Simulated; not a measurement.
Reaction (redistribution): `[OH][SnH2][CH2][SiH3]` + `N[Si]Br` → `[NH2][SnH2][CH2][SiH3]` + `O[Si]Br`

Calculated with an electronic-structure code (gas phase, PBE0-D4/def2-TZVP geometries, no zero-point term in ΔE). CCSD(T)/CBS is the MP2 limit (def2-TZVPP, def2-QZVPP) plus CCSD(T) − MP2 in def2-TZVPP, frozen cores. Functionals use def2-TZVPP. def2 core potentials past Kr. For Br, Sn outer-core shells are correlated without core-valence functions, which leaves a few kJ/mol of doubt a bond. Scalar relativity is left out up to krypton. Each species was taken in one conformer, which may not be the lowest.

```
             level  ΔE (kJ/mol)
         r2SCAN-D4         -1.5
              PBE0         -2.5
SCS-MP2/def2-TZVPP         -4.9
SCS-MP2/def2-QZVPP         -2.4
```

(1) What does CCSD(T)/CBS give? (Estimate.)

Largest T1 diagnostic among the species: 0.013.

## Answers

(1) The program gave: -2.5 kJ/mol. The listed levels differ from it by 1.0, 0.0, -2.4, 0.1 kJ/mol.

In def2-TZVPP, CCSD(T) changes the Hartree–Fock value by −4.5 kJ/mol (the triples alone add −0.4 kJ/mol) and MP2 changes it by −4.5 kJ/mol.

CCSD(T)/CBS has its own doubt, a few kJ/mol and more with outer-core shells, so smaller differences from it don't rank the levels.

Wall-clock times of runs on species here (4 to 13 atoms): PBE0-D4/def2-TZVPP single point (4 runs), 1.3 to 9.6 s each; CCSD(T)/def2-TZVPP single point (4 runs), 14 s to 6 min each. They ran on 2 to 4 threads of Arm Neoverse V1 or Arm Neoverse V2 (where recorded). Some hosts were shared, and the program was a development build.
